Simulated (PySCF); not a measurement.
# How methods differ on the ionisation energy of Sg⁸⁵⁺

Sg⁸⁵⁺ [Ar] 3d3 (4F) → Sg⁸⁶⁺ [Ar] 3d2 (3F), as a difference of total energies. Computed with PySCF 2.14 in an even-tempered Gaussian basis (16 s from 32 bohr⁻², ratio 2.5; 13 p from 42 bohr⁻², ratio 2.5; 7 d from 42 bohr⁻², ratio 2.5; 4 f from 150 bohr⁻², ratio 2.7; 3 g from 230 bohr⁻², ratio 2.7), with the spin-free X2C one-electron Hamiltonian (Gaussian nucleus). Correlated levels: outer shells: [Ne] frozen; virtual orbitals above 40 to 60 times the deepest correlated orbital energy dropped. The calculations carry no spin-orbit coupling.

```csv
method,ionisation energy (eV)
UHF,12334.4
PBE,12331.4
PBE0,12332.6
r2SCAN,12335.5
BHandHLYP,12334.0
TPSSh,12329.2
MP2 (outer shells),12334.6
```

Question: Estimate what LDA gives.

Answer: 12330.3 eV, closest to PBE among the rows shown.

Question: Estimate what SCS-MP2 (outer shells) gives.

Answer: 12334.3 eV, closest to UHF among the rows shown.

Spin-orbit coupling is strong in these open shells (close to jj coupling). The scalar numbers leave it out and a first-order estimate fails, so it can dominate the gap to the real levels.

Breit and QED terms and the two-electron picture change are absent.

For comparison: 12540 ± 220 eV (theoretical estimate listed by NIST; NIST Atomic Spectra Database, ionization energies).
